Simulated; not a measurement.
`OB(Cl)C=S` + `O=C/C=C\O` → `O[B-]1(Cl)OC=CC=[O+]1` + `C=S`  (ligand exchange at a B–C bond)

Gas-phase electronic energies from the program, PBE0-D4/def2-TZVP geometries. CBS: MP2 limit from def2 TZ/QZ plus the TZ coupled-cluster correction, frozen cores. This one scheme is used for every species. Functionals use def2-TZVPP. One conformer a species, not always the lowest.

`OB(Cl)C=S`:

Z-matrix (Å, degrees):
```
B
Cl 1 1.753
C 1 1.581 2 119.6
O 1 1.336 2 119.9 3 -180.0
S 3 1.613 1 120.3 2 -180.0
H 3 1.091 1 120.1 2 0.0
H 4 0.973 1 109.2 2 180.0
```

`O=C/C=C\O`:

Z-matrix (Å, degrees):
```
C
C 1 1.428
O 1 1.235 2 123.3
H 1 1.103 2 117.8 3 -180.0
C 2 1.361 1 118.6 3 0.0
H 2 1.080 1 120.8 3 -180.0
O 5 1.306 2 123.5 1 -0.0
H 5 1.088 2 122.4 1 180.0
H 7 1.010 5 105.2 2 -0.0
```

`O[B-]1(Cl)OC=CC=[O+]1`:

Cartesian coordinates in Å:
```
O 1.417 -0.457 1.921
B 0.924 -0.498 0.629
Cl 1.852 -1.581 -0.556
O 0.917 0.902 0.035
C -0.017 1.304 -0.727
C -1.190 0.603 -0.940
C -1.394 -0.512 -0.147
O -0.516 -0.989 0.638
H 2.183 -1.017 2.039
H 0.146 2.282 -1.181
H -1.965 0.984 -1.586
H -2.357 -1.021 -0.126
```

`C=S`:

Z-matrix (Å, degrees):
```
C
S 1 1.599
H 1 1.090 2 122.2
H 1 1.090 2 122.2 3 -180.0
```

```csv
level,ΔE (kJ/mol)
LDA (SPW92),-91.7
revPBE-D4,-82.3
BLYP,-71.8
BHLYP,-103.9
```

(1) What does CCSD(T)/CBS give? (Best estimate.)

Largest T1 diagnostic among the species: 0.018.

Results:

(1) Computed: -98.8 kJ/mol. The listed levels differ from it by 7.1, 16.5, 27.0, -5.1 kJ/mol.

In def2-TZVPP, CCSD(T) changes the Hartree–Fock value by +17.7 kJ/mol (the triples alone add +3.2 kJ/mol) and MP2 changes it by +19.9 kJ/mol. From r2SCAN to r2SCAN0 (25 % exact exchange), in def2-TZVPP and without D4, ΔE moves by −8.8 kJ/mol.

CCSD(T)/CBS has its own doubt, a few kJ/mol and more with outer-core shells, so smaller differences from it don't rank the levels.

Wall times of runs on species here (4 to 12 atoms): revPBE-D4/def2-TZVPP single point (4 runs), 0.55 to 2.5 s each; PBE-D4/def2-TZVPP single point (4 runs), 0.7 to 3.3 s each; PBE0-D4/def2-TZVPP single point (4 runs), 0.6 to 4 s each; PBE0-D4/def2-TZVP relaxation (4 runs), 3.9 to 75 s each; CCSD(T)/def2-TZVPP single point (4 runs), 1.8 s to 5.4 min each; PBE0-D4/def2-TZVP vibrational analysis (4 runs), 12 s to 2.8 min each. They ran on 2 to 8 threads of AMD EPYC 7B13 or Arm Neoverse V1 (where recorded). Some hosts were shared, and the program was a development build.
